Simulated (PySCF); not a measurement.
**How methods differ on the ionisation energy of Pu⁶³⁺**

Pu⁶³⁺ [Ar] 3d10 4s2 4p1 [4p1/2^1, M_J = 1/2] → Pu⁶⁴⁺ [Ar] 3d10 4s2, as a difference of total energies. All numbers are calculated (PySCF 2.14, the two-component X2C-1e Hamiltonian, in an uncontracted even-tempered set (15 s from 12 bohr⁻², ratio 2.8; 14 p from 15 bohr⁻², ratio 2.8; 8 d from 27 bohr⁻², ratio 2.8; 4 f from 61 bohr⁻², ratio 3)). Correlated levels: [Ne] frozen; the 76 highest virtual spinors dropped. "Screened" scales the spin-orbit matrix elements by Boettger's factors to mimic the two-electron term; Breit and QED terms are absent.

```json
{"method": "GHF (spin-free)", "ionisation energy (eV)": "4314.9"}
{"method": "GMP2 (spin-free)", "ionisation energy (eV)": "4315.7"}
{"method": "GHF (screened spin-orbit)", "ionisation energy (eV)": "4572.3"}
{"method": "GMP2 (screened spin-orbit)", "ionisation energy (eV)": "4572.9"}
```

Breit and QED terms and the two-electron picture change are absent.

The spin-free rows lack the spin-orbit shift.

For comparison: 4585 ± 19 eV (theoretical estimate listed by NIST; NIST Atomic Spectra Database, ionization energies).
